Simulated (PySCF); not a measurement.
**Electron correlation in Bk⁵⁵⁺ (berkelium, charge +55)**

[Kr] 4d6, high-spin 5D determinant. Computed with PySCF 2.14 in an even-tempered Gaussian basis (18 s from 8 bohr⁻², ratio 2.5; 14 p from 10 bohr⁻², ratio 2.5; 8 d from 10 bohr⁻², ratio 2.5; 4 f from 46 bohr⁻², ratio 2.7; 3 g from 69 bohr⁻², ratio 2.7), with scalar relativity by spin-free X2C-1e. Frozen: [Ar] 3d10; 14 electrons correlated; the 36 highest virtual orbitals of each spin left out.

```
  level  correlation energy (mhartree)
   CCSD                        -309.81
    (T)                          -0.50
CCSD(T)                        -310.31
```

Diagnostics: T1 = 0.00022, D1 = 0.0005, largest double amplitude 0.014.

Question: Is a single reference adequate?

Answer: Yes, within this model without spin-orbit coupling: T1 lies below 0.03 and no double amplitude reaches 0.07.

At this charge the one-electron X2C treatment keeps the bare 1/r₁₂, with no two-electron picture change or Breit term. The effect here is smaller than on the frozen 1s shell; and a scalar Hamiltonian misses the large spin-orbit splitting of the p shells, which matters for ns² → np² pairs.

Spin-orbit coupling is strong in this species, so the high-spin LS determinant is a model state.

The PySCF run behind this took 2.5 min on one thread of Arm Neoverse V2. The host was shared, so the time is rough. Work shared with other runs, such as the integrals, isn't counted.
